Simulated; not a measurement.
The geometry has D2d symmetry (within 0.05 Å) and had no frequency check at the DFT level, so a distortion to lower symmetry isn't ruled out.

Species: GaSi16H36 nanodot (central Si replaced) (charge 0, multiplicity 2).

Level of theory: PBE-D3(BJ)/def2-SVP run with an electronic-structure code. No frequencies were computed at this level.

Input:
```yaml
crystal:
  periodic: [false, false, false]
  atoms:
    - { symbol: Ga, position_ang: [0.0, 0.0, 0.0] }
    - { symbol: Si, position_ang: [-1.3575, -1.3575, 1.3575] }
    - { symbol: Si, position_ang: [-1.3575, 1.3575, -1.3575] }
    - { symbol: Si, position_ang: [1.3575, -1.3575, -1.3575] }
    - { symbol: Si, position_ang: [1.3575, 1.3575, 1.3575] }
    - { symbol: Si, position_ang: [-2.715, -2.715, 0.0] }
    - { symbol: Si, position_ang: [-2.715, 0.0, -2.715] }
    - { symbol: Si, position_ang: [-2.715, 0.0, 2.715] }
    - { symbol: Si, position_ang: [-2.715, 2.715, 0.0] }
    - { symbol: Si, position_ang: [0.0, -2.715, -2.715] }
    - { symbol: Si, position_ang: [0.0, -2.715, 2.715] }
    - { symbol: Si, position_ang: [0.0, 2.715, -2.715] }
    - { symbol: Si, position_ang: [0.0, 2.715, 2.715] }
    - { symbol: Si, position_ang: [2.715, -2.715, 0.0] }
    - { symbol: Si, position_ang: [2.715, 0.0, -2.715] }
    - { symbol: Si, position_ang: [2.715, 0.0, 2.715] }
    - { symbol: Si, position_ang: [2.715, 2.715, 0.0] }
    - { symbol: H, position_ang: [-1.8721, -3.5579, -0.8429] }
    - { symbol: H, position_ang: [-3.5579, -1.8721, -0.8429] }
    - { symbol: H, position_ang: [-3.5579, -3.5579, 0.8429] }
    - { symbol: H, position_ang: [-1.8721, -0.8429, -3.5579] }
    - { symbol: H, position_ang: [-3.5579, 0.8429, -3.5579] }
    - { symbol: H, position_ang: [-3.5579, -0.8429, -1.8721] }
    - { symbol: H, position_ang: [-1.8721, 0.8429, 3.5579] }
    - { symbol: H, position_ang: [-3.5579, 0.8429, 1.8721] }
    - { symbol: H, position_ang: [-3.5579, -0.8429, 3.5579] }
    - { symbol: H, position_ang: [-1.8721, 3.5579, 0.8429] }
    - { symbol: H, position_ang: [-3.5579, 3.5579, -0.8429] }
    - { symbol: H, position_ang: [-3.5579, 1.8721, 0.8429] }
    - { symbol: H, position_ang: [0.8429, -3.5579, -3.5579] }
    - { symbol: H, position_ang: [-0.8429, -1.8721, -3.5579] }
    - { symbol: H, position_ang: [-0.8429, -3.5579, -1.8721] }
    - { symbol: H, position_ang: [0.8429, -1.8721, 3.5579] }
    - { symbol: H, position_ang: [0.8429, -3.5579, 1.8721] }
    - { symbol: H, position_ang: [-0.8429, -3.5579, 3.5579] }
    - { symbol: H, position_ang: [0.8429, 3.5579, -1.8721] }
    - { symbol: H, position_ang: [0.8429, 1.8721, -3.5579] }
    - { symbol: H, position_ang: [-0.8429, 3.5579, -3.5579] }
    - { symbol: H, position_ang: [0.8429, 3.5579, 3.5579] }
    - { symbol: H, position_ang: [-0.8429, 3.5579, 1.8721] }
    - { symbol: H, position_ang: [-0.8429, 1.8721, 3.5579] }
    - { symbol: H, position_ang: [3.5579, -1.8721, 0.8429] }
    - { symbol: H, position_ang: [3.5579, -3.5579, -0.8429] }
    - { symbol: H, position_ang: [1.8721, -3.5579, 0.8429] }
    - { symbol: H, position_ang: [3.5579, 0.8429, -1.8721] }
    - { symbol: H, position_ang: [3.5579, -0.8429, -3.5579] }
    - { symbol: H, position_ang: [1.8721, 0.8429, -3.5579] }
    - { symbol: H, position_ang: [3.5579, 0.8429, 3.5579] }
    - { symbol: H, position_ang: [3.5579, -0.8429, 1.8721] }
    - { symbol: H, position_ang: [1.8721, -0.8429, 3.5579] }
    - { symbol: H, position_ang: [3.5579, 3.5579, 0.8429] }
    - { symbol: H, position_ang: [3.5579, 1.8721, -0.8429] }
    - { symbol: H, position_ang: [1.8721, 3.5579, -0.8429] }
basis:
  gaussian: { orbitals: def2-svp }
hamiltonian:
  xc: pbe
  dispersion: d3bj
relax:
  max_steps: 150
  f_tol: 0.02
scf:
  lower_state_search: light
magnetization:
  spin_polarized: true
  initial_magnetization: 1
```

Output:

```
[...]
these checks for a lower state are left out or cut short: starts, cluster_reference, orbital_swaps, neighbouring_geometries, increment
5579 factors; their error is unknown
mean field -178884.50571843 eV, -6573.8843328795 hartree, gradient 2.4e-5 eV, S^2 0.751747; 0 other end points of the search recorded, 0 dependent functions left out
reference -178884.50580804 eV, -6573.8843361723 hartree; 146, 145 occupied and 354, 355 virtual orbitals, 5579 factors
relax step   8: F+E_penalty+E_count = -178887.07662128 eV  Δ(F+E_penalty+E_count) = -6.425e-3 eV  max|allowed force component| = 3.867e-2 eV/Å  Δτ_max = 0.0433 Å  (35 SCF iters, accepted)
these checks for a lower state are left out or cut short: starts, cluster_reference, orbital_swaps, neighbouring_geometries, increment
5579 factors; their error is unknown
mean field -178884.51028414 eV, -6573.8845006661 hartree, gradient 2.5e-5 eV, S^2 0.751742; 0 other end points of the search recorded, 0 dependent functions left out
reference -178884.51037372 eV, -6573.8845039580 hartree; 146, 145 occupied and 354, 355 virtual orbitals, 5579 factors
relax step   9: F+E_penalty+E_count = -178887.08318518 eV  Δ(F+E_penalty+E_count) = -6.564e-3 eV  max|allowed force component| = 5.083e-2 eV/Å  Δτ_max = 0.0569 Å  (34 SCF iters, accepted)
these checks for a lower state are left out or cut short: starts, cluster_reference, orbital_swaps, neighbouring_geometries, increment
5579 factors; their error is unknown
mean field evaluation 256: about -178884.5141 eV, gradient 1.3e-5 eV
mean field -178884.51413957 eV, -6573.8846423505 hartree, gradient 1.3e-5 eV, S^2 0.751734; 0 other end points of the search recorded, 0 dependent functions left out
reference -178884.51422886 eV, -6573.8846456319 hartree; 146, 145 occupied and 354, 355 virtual orbitals, 5579 factors
relax step  10: F+E_penalty+E_count = -178887.09230635 eV  Δ(F+E_penalty+E_count) = -9.121e-3 eV  max|allowed force component| = 7.143e-2 eV/Å  Δτ_max = 0.1144 Å  (36 SCF iters, accepted)
these checks for a lower state are left out or cut short: starts, cluster_reference, orbital_swaps, neighbouring_geometries, increment
5579 factors; their error is unknown
mean field -178884.51923165 eV, -6573.8848294810 hartree, gradient 2.1e-5 eV, S^2 0.751740; 0 other end points of the search recorded, 0 dependent functions left out
reference -178884.51932073 eV, -6573.8848327547 hartree; 146, 145 occupied and 354, 355 virtual orbitals, 5579 factors
relax step  11: F+E_penalty+E_count = -178887.10190798 eV  Δ(F+E_penalty+E_count) = -9.602e-3 eV  max|allowed force component| = 7.194e-2 eV/Å  Δτ_max = 0.0500 Å  (36 SCF iters, accepted)
these checks for a lower state are left out or cut short: starts, cluster_reference, orbital_swaps, neighbouring_geometries, increment
5579 factors; their error is unknown
mean field -178884.52152833 eV, -6573.8849138825 hartree, gradient 1.9e-5 eV, S^2 0.751752; 0 other end points of the search recorded, 0 dependent functions left out
reference -178884.52161722 eV, -6573.8849171493 hartree; 146, 145 occupied and 354, 355 virtual orbitals, 5579 factors
relax step  12: F+E_penalty+E_count = -178887.12202922 eV  Δ(F+E_penalty+E_count) = -2.012e-2 eV  max|allowed force component| = 1.300e-1 eV/Å  Δτ_max = 0.1720 Å  (35 SCF iters, accepted)
these checks for a lower state are left out or cut short: starts, cluster_reference, orbital_swaps, neighbouring_geometries, increment
5579 factors; their error is unknown
mean field -178884.52766860 eV, -6573.8851395334 hartree, gradient 1.3e-5 eV, S^2 0.751771; 0 other end points of the search recorded, 0 dependent functions left out
reference -178884.52775733 eV, -6573.8851427941 hartree; 146, 145 occupied and 354, 355 virtual orbitals, 5579 factors
relax step  13: F+E_penalty+E_count = -178887.13806435 eV  Δ(F+E_penalty+E_count) = -1.604e-2 eV  max|allowed force component| = 1.349e-1 eV/Å  Δτ_max = 0.0830 Å  (37 SCF iters, accepted)
these checks for a lower state are left out or cut short: starts, cluster_reference, orbital_swaps, neighbouring_geometries, increment
5579 factors; their error is unknown
mean field evaluation 288: about -178884.5440 eV, gradient 1.5e-5 eV
mean field -178884.54398701 eV, -6573.8857392238 hartree, gradient 1.5e-5 eV, S^2 0.751774; 0 other end points of the search recorded, 0 dependent functions left out
reference -178884.54407616 eV, -6573.8857425000 hartree; 146, 145 occupied and 354, 355 virtual orbitals, 5579 factors
relax step  14: F+E_penalty+E_count = -178887.16027347 eV  Δ(F+E_penalty+E_count) = -2.221e-2 eV  max|allowed force component| = 1.638e-1 eV/Å  Δτ_max = 0.1978 Å  (34 SCF iters, accepted)
these checks for a lower state are left out or cut short: starts, cluster_reference, orbital_swaps, neighbouring_geometries, increment
5579 factors; their error is unknown
mean field -178884.53176953 eV, -6573.8852902397 hartree, gradient 2.6e-5 eV, S^2 0.751773; 0 other end points of the search recorded, 0 dependent functions left out
reference -178884.53185857 eV, -6573.8852935117 hartree; 146, 145 occupied and 354, 355 virtual orbitals, 5579 factors
relax step  15: F+E_penalty+E_count = -178887.16910638 eV  Δ(F+E_penalty+E_count) = -8.833e-3 eV  max|allowed force component| = 1.324e-1 eV/Å  Δτ_max = 0.0496 Å  (36 SCF iters, accepted)
these checks for a lower state are left out or cut short: starts, cluster_reference, orbital_swaps, neighbouring_geometries, increment
5579 factors; their error is unknown
mean field -178884.54024624 eV, -6573.8856017529 hartree, gradient 2.0e-5 eV, S^2 0.751767; 0 other end points of the search recorded, 0 dependent functions left out
reference -178884.54033521 eV, -6573.8856050227 hartree; 146, 145 occupied and 354, 355 virtual orbitals, 5579 factors
relax step  16: F+E_penalty+E_count = -178887.17951437 eV  Δ(F+E_penalty+E_count) = -1.041e-2 eV  max|allowed force component| = 5.777e-2 eV/Å  Δτ_max = 0.0677 Å  (34 SCF iters, accepted)
these checks for a lower state are left out or cut short: starts, cluster_reference, orbital_swaps, neighbouring_geometries, increment
5579 factors; their error is unknown
mean field -178884.54190422 eV, -6573.8856626827 hartree, gradient 1.6e-5 eV, S^2 0.751795; 0 other end points of the search recorded, 0 dependent functions left out
reference -178884.54199308 eV, -6573.8856659480 hartree; 146, 145 occupied and 354, 355 virtual orbitals, 5579 factors
relax step  17: F+E_penalty+E_count = -178887.17453003 eV  Δ(F+E_penalty+E_count) = +4.984e-3 eV  max|allowed force component| = 7.358e-2 eV/Å  Δτ_max = 0.0439 Å  (35 SCF iters, rejected (line search))
these checks for a lower state are left out or cut short: starts, cluster_reference, orbital_swaps, neighbouring_geometries, increment
5579 factors; their error is unknown
mean field -178884.55094110 eV, -6573.8859947819 hartree, gradient 1.5e-5 eV, S^2 0.751777; 0 other end points of the search recorded, 0 dependent functions left out
reference -178884.55103009 eV, -6573.8859980521 hartree; 146, 145 occupied and 354, 355 virtual orbitals, 5579 factors
relax step  18: F+E_penalty+E_count = -178887.18720825 eV  Δ(F+E_penalty+E_count) = -7.694e-3 eV  max|allowed force component| = 2.107e-2 eV/Å  Δτ_max = 0.0209 Å  (34 SCF iters, accepted)
these checks for a lower state are left out or cut short: starts, cluster_reference, orbital_swaps, neighbouring_geometries, increment
5579 factors; their error is unknown
mean field evaluation 320: about -178885.1002 eV, gradient 6.3e-3 eV
mean field -178884.55326567 eV, -6573.8860802084 hartree, gradient 1.2e-5 eV, S^2 0.751783; 0 other end points of the search recorded, 0 dependent functions left out
reference -178884.55335472 eV, -6573.8860834807 hartree; 146, 145 occupied and 354, 355 virtual orbitals, 5579 factors
relax step  19: F+E_penalty+E_count = -178887.18859125 eV  Δ(F+E_penalty+E_count) = -1.383e-3 eV  max|allowed force component| = 9.913e-3 eV/Å  Δτ_max = 0.0286 Å  (35 SCF iters, accepted)
5579 factors; their error is unknown
mean field evaluation 352: about -178882.7786 eV, gradient 5.8e0 eV
mean field -178884.55326567 eV, -6573.8860802084 hartree, gradient 1.2e-5 eV, S^2 0.751783; 5 other end points of the search recorded, 0 dependent functions left out
reference -178884.55335472 eV, -6573.8860834807 hartree; 146, 145 occupied and 354, 355 virtual orbitals, 5579 factors
Total energy: -178887.18868029 eV, -6573.9829299092 hartree
Atom 0 at     0.000026     0.000005    -0.000001 Å, force     0.000023    -0.000036     0.000001 eV/Å
Atom 1 at    -1.550835    -1.137989     1.550797 Å, force    -0.003471     0.009913     0.003429 eV/Å
Atom 2 at    -1.550837     1.137986    -1.550796 Å, force    -0.003473    -0.009861    -0.003435 eV/Å
Atom 3 at     1.551002    -1.137637    -1.551013 Å, force     0.003396     0.009447    -0.003025 eV/Å
Atom 4 at     1.551000     1.137636     1.551013 Å, force     0.003400    -0.009400     0.003026 eV/Å
Atom 5 at    -3.084325    -2.528797     0.412085 Å, force    -0.006314    -0.004568    -0.005795 eV/Å
Atom 6 at    -2.975135    -0.083012    -2.974948 Å, force     0.003414    -0.001565     0.003083 eV/Å
Atom 7 at    -2.975137     0.083008     2.974950 Å, force     0.003425     0.001564    -0.003092 eV/Å
Atom 8 at    -3.084327     2.528799    -0.412087 Å, force    -0.006313     0.004557     0.005791 eV/Å
Atom 9 at     0.412350    -2.528597    -3.084420 Å, force    -0.005772    -0.004439    -0.006411 eV/Å
Atom 10 at    -0.412411    -2.528769     3.084517 Å, force     0.005870    -0.004625     0.006493 eV/Å
Atom 11 at    -0.412413     2.528769    -3.084516 Å, force     0.005865     0.004613    -0.006489 eV/Å
Atom 12 at     0.412351     2.528599     3.084421 Å, force    -0.005770     0.004430     0.006410 eV/Å
Atom 13 at     3.084247    -2.528542    -0.412042 Å, force     0.006162    -0.004278     0.005605 eV/Å
Atom 14 at     2.975335     0.083173    -2.975227 Å, force    -0.003345     0.001839     0.003086 eV/Å
Atom 15 at     2.975331    -0.083177     2.975223 Å, force    -0.003335    -0.001839    -0.003075 eV/Å
Atom 16 at     3.084246     2.528543     0.412044 Å, force     0.006159     0.004267    -0.005600 eV/Å
Atom 17 at    -2.509171    -3.122951    -0.844671 Å, force    -0.002475     0.002216     0.002774 eV/Å
Atom 18 at    -4.330100    -1.758763     0.065245 Å, force     0.002139    -0.002735     0.000113 eV/Å
Atom 19 at    -3.463983    -3.650140     1.347176 Å, force     0.000609     0.002742    -0.004265 eV/Å
Atom 20 at    -2.216158    -0.937280    -3.950516 Å, force    -0.001458     0.001538     0.000774 eV/Å
Atom 21 at    -3.757136     0.943917    -3.757011 Å, force     0.001222     0.001583     0.001273 eV/Å
Atom 22 at    -3.950732    -0.937319    -2.216058 Å, force     0.000822     0.001663    -0.001370 eV/Å
Atom 23 at    -2.216160     0.937276     3.950518 Å, force    -0.001459    -0.001539    -0.000775 eV/Å
Atom 24 at    -3.950734     0.937315     2.216060 Å, force     0.000824    -0.001665     0.001370 eV/Å
Atom 25 at    -3.757137    -0.943921     3.757014 Å, force     0.001222    -0.001584    -0.001273 eV/Å
Atom 26 at    -2.509175     3.122962     0.844666 Å, force    -0.002468    -0.002221    -0.002775 eV/Å
Atom 27 at    -3.463987     3.650137    -1.347184 Å, force     0.000608    -0.002741     0.004262 eV/Å
Atom 28 at    -4.330100     1.758766    -0.065242 Å, force     0.002137     0.002735    -0.000114 eV/Å
Atom 29 at     1.347615    -3.649804    -3.464053 Å, force    -0.004300     0.002692     0.000599 eV/Å
Atom 30 at     0.065358    -1.758691    -4.330232 Å, force     0.000087    -0.002677     0.002182 eV/Å
Atom 31 at    -0.844298    -3.122915    -2.509197 Å, force     0.002837     0.002249    -0.002428 eV/Å
Atom 32 at    -0.065341    -1.758580     4.330133 Å, force    -0.000104    -0.002657    -0.002142 eV/Å
Atom 33 at     0.844193    -3.123453     2.509563 Å, force    -0.002900     0.002349     0.002334 eV/Å
Atom 34 at    -1.347830    -3.649750     3.464443 Å, force     0.004278     0.002755    -0.000616 eV/Å
Atom 35 at     0.844188     3.123460    -2.509563 Å, force    -0.002900    -0.002353    -0.002330 eV/Å
Atom 36 at    -0.065339     1.758580    -4.330130 Å, force    -0.000105     0.002657     0.002141 eV/Å
Atom 37 at    -1.347836     3.649747    -3.464444 Å, force     0.004276    -0.002754     0.000614 eV/Å
Atom 38 at     1.347622     3.649801     3.464057 Å, force    -0.004298    -0.002692    -0.000598 eV/Å
Atom 39 at    -0.844294     3.122926     2.509202 Å, force     0.002838    -0.002253     0.002422 eV/Å
Atom 40 at     0.065355     1.758693     4.330232 Å, force     0.000087     0.002677    -0.002181 eV/Å
Atom 41 at     4.330077    -1.758623    -0.065139 Å, force    -0.002160    -0.002768    -0.000091 eV/Å
Atom 42 at     3.463865    -3.650048    -1.346950 Å, force    -0.000592     0.002705     0.004288 eV/Å
Atom 43 at     2.508810    -3.122432     0.844707 Å, force     0.002536     0.002160    -0.002742 eV/Å
Atom 44 at     3.951082     0.937280    -2.216307 Å, force    -0.000740    -0.001645    -0.001450 eV/Å
Atom 45 at     3.757134    -0.943825    -3.757400 Å, force    -0.001256    -0.001594     0.001287 eV/Å
Atom 46 at     2.216396     0.937622    -3.950663 Å, force     0.001494    -0.001533     0.000739 eV/Å
Atom 47 at     3.757130     0.943820     3.757397 Å, force    -0.001256     0.001593    -0.001287 eV/Å
Atom 48 at     3.951077    -0.937284     2.216302 Å, force    -0.000738     0.001644     0.001450 eV/Å
Atom 49 at     2.216391    -0.937626     3.950658 Å, force     0.001493     0.001532    -0.000737 eV/Å
Atom 50 at     3.463866     3.650045     1.346955 Å, force    -0.000590    -0.002704    -0.004286 eV/Å
Atom 51 at     4.330074     1.758623     0.065138 Å, force    -0.002158     0.002768     0.000092 eV/Å
Atom 52 at     2.508812     3.122441    -0.844704 Å, force     0.002530    -0.002165     0.002742 eV/Å
Dipole moment:     0.000215    -0.000002     0.000001 e Å
```

Cost: around 110 core-minutes (rough).
